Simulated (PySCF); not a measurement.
C2H4N3, SMILES c1nc[nH+][nH]1, charge +1. Heavy atoms are numbered as in [cH:1]1[n:2][cH:3][nH+:4][nH:5]1. Hydrogens are named by the atom that carries them.

Geometry: PBE0-D3(BJ)/def2-SVP. The isomer is the one that the SMILES or the coordinates give; other isomers of the formula were not compared.

Calculation: PBE/def2-TZVP (PySCF).

ESP charges are fitted to the potential on shells at 1.4 to 2.0 van der Waals radii. Atomic charges (e), one atom of each kind:

| atom | IAO | ESP fit | meta-Löwdin |
|---|---|---|---|
| C1 (CH) | 0.12 | 0.28 | 0.12 |
| N2 | -0.23 | -0.35 | -0.19 |
| N4 (NH) | -0.09 | -0.16 | -0.04 |
| H on C1 | 0.23 | 0.17 | 0.20 |
| H on N4 | 0.35 | 0.38 | 0.32 |

Question: Give the Mayer and Wiberg (Löwdin basis) orders of the bonds. (The exact figures need the calculation; the answer reports its results.)

Answer: 
| bond | Mayer | Wiberg |
|---|---|---|
| C1–N2 | 1.50 | 1.80 |
| N2–C3 | 1.50 | 1.80 |
| C3–N4 | 1.34 | 1.66 |
| C1–N5 | 1.34 | 1.66 |
| N4–N5 | 1.09 | 1.40 |
